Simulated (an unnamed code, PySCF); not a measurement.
Species: CH7ClOSi2, charge 0, multiplicity 1. 
Coordinates optimised at B3LYP-D3(BJ)/def2-TZVP (unnamed code):
```
O
Si 1 1.6276
Si 1 1.6450 2 145.31
H 2 1.4749 1 109.50 3 -86.41
H 3 1.4778 1 107.52 2 170.67
H 3 1.4788 5 109.85 1 -119.71
H 3 1.4805 5 109.75 6 -120.44
C 2 1.8505 4 112.86 1 122.93
H 8 1.0912 2 110.61 4 177.27
H 8 1.0913 9 108.41 2 121.50
H 8 1.0923 9 108.45 10 117.59
Cl 2 2.0759 4 106.28 1 -117.24
```

PBE beside other levels, property by property. Correlated levels leave the core frozen unless marked. Open shells are spin-unrestricted. No spin-orbit coupling. No relativistic terms. Basis-set limits of correlation are two-point, X^-3; Hartree-Fock from the larger set. Rows marked 298 K are enthalpies with B3LYP-D3(BJ) harmonic zero-point and thermal terms. Atomisation energies are electronic, to ground-state atoms; the column to compare with has the core term from cc-pwCVTZ added, other frozen-core levels have none. Frequencies are from the unnamed code or PySCF. The coupled-cluster column (unnamed code) is a level with limits of its own: (a) CCSD(T)/CBS(aug-cc-pV(T+d)Z,aug-cc-pV(Q+d)Z); (b) CCSD(T)/CBS(cc-pV(T+d)Z,cc-pV(Q+d)Z).

```tsv
property	B3LYP-D3(BJ)/def2-TZVPD (unnamed code + dftd3)	wB97X-V/def2-TZVPD (unnamed code)	CCSD(T)/aug-cc-pV(D+d)Z (unnamed code)	coupled cluster
Cl-Si bond dissociation enthalpy, 298 K, to C[SiH]O[SiH3] + Cl atom (kcal/mol)	113.1	118.1	109.8	119.6 (b)
atomisation energy (kcal/mol)	1019.9	1027.7	949.9	1030.2 (a)
C-Si bond dissociation enthalpy, 298 K, to [SiH3]O[SiH]Cl + [CH3] (CH3) (kcal/mol)	89.0	95.2	89.6	94.9 (a)
```

### Question
What does PBE/def2-TZVPD (unnamed code) give for each property, and on which side of coupled cluster does it fall?

### Answer

- Cl-Si bond dissociation enthalpy, 298 K, to C[SiH]O[SiH3] + Cl atom: PBE lies 6.3 kcal/mol below coupled cluster; PBE gives 113.3 kcal/mol.
- atomisation energy: PBE lies 17.4 kcal/mol below coupled cluster; PBE gives 1012.8 kcal/mol.
- C-Si bond dissociation enthalpy, 298 K, to [SiH3]O[SiH]Cl + [CH3] (CH3): PBE lies 6.9 kcal/mol below coupled cluster; PBE gives 88.0 kcal/mol.
